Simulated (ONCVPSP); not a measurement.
How hard is this La ONCV potential?

```json
{
 "Element": "La (Z = 57)",
 "Generator": "ONCVPSP 4.0.1",
 "Type": "optimised norm-conserving Vanderbilt (ONCV)",
 "Functional": "PBEsol",
 "Relativity": "scalar-relativistic",
 "Frozen core": "[Kr] 4d10",
 "Valence charge": "11",
 "Reference configuration": "5s2 5p6 5d1 6s2",
 "Partial waves": "5s+6s: rc 2.40 bohr, ncon 5, nbas 10, qcut 5.4 1/bohr, 2 projectors; 5p: rc 2.60 bohr, ncon 4, nbas 7, qcut 5.3 1/bohr, 2 projectors, debl 0.9 Ha; 5d: rc 2.75 bohr, ncon 5, nbas 10, qcut 3.9 1/bohr, 2 projectors, debl 3.2 Ha; f scattering state at 0.29 Ha: rc 2.75 bohr, ncon 4, nbas 7, qcut 4.1 1/bohr, 2 projectors, debl 2 Ha",
 "Local potential": "polynomial inside 1.50 bohr (lpopt 5, dvloc0 0 Ha)",
 "Core correction": "Teter function, fcfact 5, rcfact 1.45"
}
```

In the f channel the program set the typed energies aside and used -0.161, 1.839 Ha.

**Question.** For each optimised wave give the share of its norm inside rc, the residual kinetic energy above qcut (Ha) and the cutoffs (Ha) for errors of 10, 1, 0.1 and 0.01 mHa per electron.

**Answer.**

```csv
wave,norm inside rc,residual KE,10 mHa,1 mHa,0.1 mHa,0.01 mHa
5s,0.936,5.9e-06,8.2,10.6,12.5,14.4
6s,0.061,2.6e-06,6.2,9.4,11.7,13.6
5p,0.896,3.7e-07,3.6,6.3,10.1,11.8
p projector 2,0.097,1.2e-06,3.3,5.6,10.3,12.5
5d,0.505,2.8e-05,4.1,5.7,7.0,9.7
d projector 2,0.200,9.9e-04,6.6,7.7,14.5,29.9
f projector 1,0.966,1.1e-01,23.3,27.9,39.1,62.9
f projector 2,0.217,5.7e-01,32.4,37.5,48.0,71.2
```

The occupied waves need 11 Ha and 12 Ha for 1 and 0.1 mHa. The cutoffs count occupied waves only; projector 2 of the f channel, the hardest unoccupied one, needs 38 Ha at the loose tolerance. Note: no bound ghost flagged; GHOST(+) flagged for s at 21.9 eV, p at 101.8 eV.

Timing: the ONCVPSP run behind this took 11 s of wall time on one thread (processor not recorded).
